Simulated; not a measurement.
Someone proposes this structure and relaxes it. Sb5, start arrangement: trapezoid.

```xyz
5

Sb    -2.8522    -0.9926     0.0000
Sb    -1.4261     1.4889     0.0000
Sb     0.0000    -0.9926     0.0000
Sb     1.4261     1.4889     0.0000
Sb     2.8522    -0.9926     0.0000
```
Charge 0, spin multiplicity 2.

Where does a relaxation with B3LYP (VWN5)-D3(BJ)/def2-TZVP with def2 ECPs, unrestricted take it?

After 11 energy evaluations the energy has fallen by 39.6 kcal/mol and the atoms rearrange to a network that is planar, 5 bonds (5 Sb with 2 neighbours). Against the start: No longer counted as bonds: Sb2–Sb3 (2.86 → 4.09 Å), Sb3–Sb4 (2.86 → 4.09 Å). The end point (C2v): first-order saddle, 121i cm⁻¹. The lowest imaginary mode moves mainly Sb3, Sb1, Sb5. The symmetry of the start probably held the run here.
Displaced along the imaginary mode, the structure relaxes by a further 2.67 kcal/mol and now the bonds are those of the previous point: three-dimensional, 5 bonds (5 Sb with 2 neighbours) (now against before: Sb–Sb 2.67/2.76/2.82 against 2.69/2.71/2.75 Å; sorted bond angles differing by up to 11°, perhaps another electronic state). The end point (Cs): very flat minimum (lowest mode 13 cm⁻¹; its symmetry is not resolved).

Final geometry:
Bond lengths (Å): Sb1–Sb2 2.672, Sb1–Sb3 2.756, Sb2–Sb4 2.816, Sb3–Sb5 2.756, Sb4–Sb5 2.672; angles (°): Sb2–Sb1–Sb3 106.1, Sb1–Sb2–Sb4 108.5, Sb1–Sb3–Sb5 109.8, Sb2–Sb4–Sb5 108.5, Sb3–Sb5–Sb4 106.1.

Another start of this set ends 11.6 kcal/mol lower at this level ([Sb]12[Sb]3[Sb]4[Sb]1[Sb]234; C4v). At the end point <S²> = 0.81. Spin–orbit coupling is left out, which matters for heavy atoms. The multiplicity was held at 2; other spin states were not compared, and one may lie lower. Bonds are judged by distance (1.2 times the sum of covalent radii, 1.32 for bridging hydrogen, 1.5 where pieces are held stiffly; atoms across a flat four-ring of two O, N, S or halogen bridges, and doubly bridged s-block atoms, are not joined).
